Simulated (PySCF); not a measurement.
Heteronuclear NMR

Molfile (atoms numbered from 1):
```
C5H6N2
     RDKit          3D

 13 13  0  0  0  0  0  0  0  0999 V2000
    2.1439   -0.3012   -0.0186 N   0  0  0  0  0  0  0  0  0  0  0  0
    0.7947   -0.0347   -0.0148 C   0  0  0  0  0  0  0  0  0  0  0  0
   -0.1488   -1.0369    0.2212 C   0  0  0  0  0  0  0  0  0  0  0  0
   -1.4932   -0.7274    0.1389 C   0  0  0  0  0  0  0  0  0  0  0  0
   -1.8602    0.5728   -0.1750 C   0  0  0  0  0  0  0  0  0  0  0  0
   -0.9773    1.5324   -0.3983 N   0  0  0  0  0  0  0  0  0  0  0  0
    0.3036    1.2406   -0.3203 C   0  0  0  0  0  0  0  0  0  0  0  0
    2.7619    0.4889    0.0664 H   0  0  0  0  0  0  0  0  0  0  0  0
    2.4447   -1.1338    0.4613 H   0  0  0  0  0  0  0  0  0  0  0  0
    0.1794   -2.0391    0.4617 H   0  0  0  0  0  0  0  0  0  0  0  0
   -2.2435   -1.4820    0.3194 H   0  0  0  0  0  0  0  0  0  0  0  0
   -2.8988    0.8630   -0.2506 H   0  0  0  0  0  0  0  0  0  0  0  0
    0.9893    2.0580   -0.5092 H   0  0  0  0  0  0  0  0  0  0  0  0
  1  2  1  0
  2  3  1  0
  3  4  2  0
  4  5  1  0
  5  6  2  0
  6  7  1  0
  7  2  2  0
  1  8  1  0
  1  9  1  0
  3 10  1  0
  4 11  1  0
  5 12  1  0
  7 13  1  0
M  END
```

- structure optimised with GFN2-xTB
- σ from GIAO-PBE0/pcSseg-1
- code: PySCF 2.14
- in vacuum, a single conformation, fast rotation and ring inversion assumed for equivalent nuclei, relativity neglected

Q: Where does ¹⁵N resonate?

A: 
```tsv
atoms	environment	σ (ppm)	δ (ppm)
N6	pyridine-type ring nitrogen	-96.1	-59.6
N1	aniline-type nitrogen	197.8	-330.3
```

Shieldings were converted by a linear fit to measured shifts: ¹⁵N (scatter 6.3 ppm rms vs CH3NO2, solution or neat liquid). Occasional misses reach two or three times the rms, and more in compound classes unlike the fitted ones.

On a 400 MHz spectrometer ¹⁵N resonates near 40.5 MHz, so 1 ppm is 40.5 Hz.

Run time: the PBE0/pcSseg-1 NMR shielding run behind this (13 atoms in its input) took 15 s of wall time on one thread (processor not recorded).
